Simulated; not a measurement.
`[SiH3][SiH2]BCl` + `C[SeH]` → `C[Se]BCl` + disilane at 500 K and 1 bar (cleavage of the B–Si bond).

Isolated molecules relaxed with PBE0-D4/def2-TZVP; ΔE leaves out vibrations. CBS: MP2 limit from def2 TZ/QZ plus the TZ coupled-cluster correction, frozen cores. For Se outer-core shells are correlated without core-valence functions, which leaves a few kJ/mol of doubt a bond. Scalar relativity is left out up to krypton. Each species was taken in one conformer, which may not be the lowest.

```json
{"species": "`[SiH3][SiH2]BCl`", "CCSD(T)/CBS energy (Eh)": "-1066.34562", "H − E (kJ/mol)": "194.7", "S (J/(mol·K))": "436.7"}
{"species": "`C[SeH]`", "CCSD(T)/CBS energy (Eh)": "-2441.15625", "H − E (kJ/mol)": "142.1", "S (J/(mol·K))": "299.3"}
{"species": "`C[Se]BCl`", "CCSD(T)/CBS energy (Eh)": "-2925.79549", "H − E (kJ/mol)": "174.4", "S (J/(mol·K))": "387.6"}
{"species": "`[SiH3][SiH3]`", "CCSD(T)/CBS energy (Eh)": "-581.74359", "H − E (kJ/mol)": "163.1", "S (J/(mol·K))": "323.1"}
```

H − E and S are ideal-gas, rigid-rotor, harmonic terms from PBE0-D4/def2-TZVP, for one conformer and one mirror image of each species. 1 Eh = 2625.50 kJ/mol, R = 8.31446 J/(mol·K).

Question: By hand: ΔE, ΔH, ΔS and ΔG.

Answer: ΔE = (-2925.79549) + (-581.74359) − (-1066.34562) − (-2441.15625) = -0.03721 Eh = -97.7 kJ/mol. Δ(H − E) = 174.4 + 163.1 − 194.7 − 142.1 = 0.7, so ΔH = -97.0 kJ/mol. ΔS = 387.6 + 323.1 − 436.7 − 299.3 = -25.3 J/(mol·K). ΔG = -97.0 − 500 × (-25.3)/1000 = -84.3 kJ/mol.

Question: By hand: the equilibrium constant, and the temperature at which ΔG would vanish if ΔH and ΔS stayed fixed.

Answer: log₁₀ K = −ΔG/(RT ln 10) = 8.8. ΔG = 0 at ΔH/ΔS = 3834 K, far beyond where these terms or the molecules hold.

ΔH outweighs TΔS. A doubt of 5 kJ/mol in ΔE shifts log₁₀ K by 0.5 here. Other conformers and mirror images would add mixing entropy, several J/(mol·K) or more a flexible species. Modes under 60 cm⁻¹, often nearly free rotors, make the harmonic entropy too high. These are equilibria of isolated gas molecules and say nothing of rates. Largest T1 diagnostic: 0.014 (customary marks: 0.02 for closed shells, 0.045 for open ones).

Wall-clock times of runs on species here (6 to 10 atoms): PBE0-D4/def2-TZVP relaxation (4 runs), 6 to 76 s each; PBE0-D4/def2-TZVP vibrational analysis (4 runs), 20 s to 3.2 min each. They ran on 2 to 4 threads of Arm Neoverse V1 or Arm Neoverse V2 (where recorded). Some hosts were shared, so the times are rough. The program was a development build.
